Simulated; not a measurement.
Reactions of CH$_{7}$AlOSi (`[CH3][AlH][O][SiH3]`).

Isolated molecules relaxed with PBE0-D4/def2-TZVP; ΔE leaves out vibrations. CBS: MP2 limit from def2 TZ/QZ plus the TZ coupled-cluster correction, frozen cores. This one scheme is used for every species. For Br, Se outer-core shells are correlated without core-valence functions, which leaves a few kJ/mol of doubt a bond. Scalar relativity is left out up to krypton. One conformer a species, not always the lowest.

**Question.** Order these by ΔE at CCSD(T)/CBS, lowest first. (An estimate is asked.)
A. `[CH3][AlH][O][SiH3]` + `BO` → `B[O][AlH][CH3]` + silanol
B. `[CH3][AlH][O][SiH3]` + `BC([SiH3])C#C` → `C#CC([SiH3])[SiH3]` + `B[O][AlH][CH3]`
C. `[CH3][AlH][O][SiH3]` + `[NH2][Al]([OH])[SH]` → `[NH2][Al]([SH])[O][SiH3]` + `[CH3][AlH][OH]`
D. `[CH3][AlH][O][SiH3]` + HBr → `[SiH3][O][AlH][Br]` + CH₄
E. `[CH3][AlH][O][SiH3]` + `O[SiH2][SeH]` → `O[SiH2][Se][SiH3]` + `[CH3][AlH][OH]`
F. `[CH3][AlH][O][SiH3]` + `NC[SiH3]` → `[CH3][AlH][NH]C[SiH3]` + silanol
G. `[CH3][AlH][O][SiH3]` + `C=C[SiH2]N` → `C=C[SiH2]N[SiH3]` + `[CH3][AlH][OH]`

**Answer.** D (-41.4 kcal/mol), B (-4.4 kcal/mol), C (-1.1 kcal/mol), A (+5.8 kcal/mol), E (+9.5 kcal/mol), G (+11.9 kcal/mol), F (+16.3 kcal/mol).

Largest T1 diagnostic: 0.014, for `BO`.

Wall times of runs on species here (2 to 15 atoms): PBE0-D4/def2-TZVP relaxation (17 runs), 0.85 s to 1.7 min each; PBE0-D4/def2-TZVP vibrational analysis (15 runs), 1.7 s to 5.3 min each. They ran on 2 to 4 threads of various AMD EPYC, Arm Neoverse and Intel Xeon processors (where recorded). Some hosts were shared with other jobs. The program was a development build.
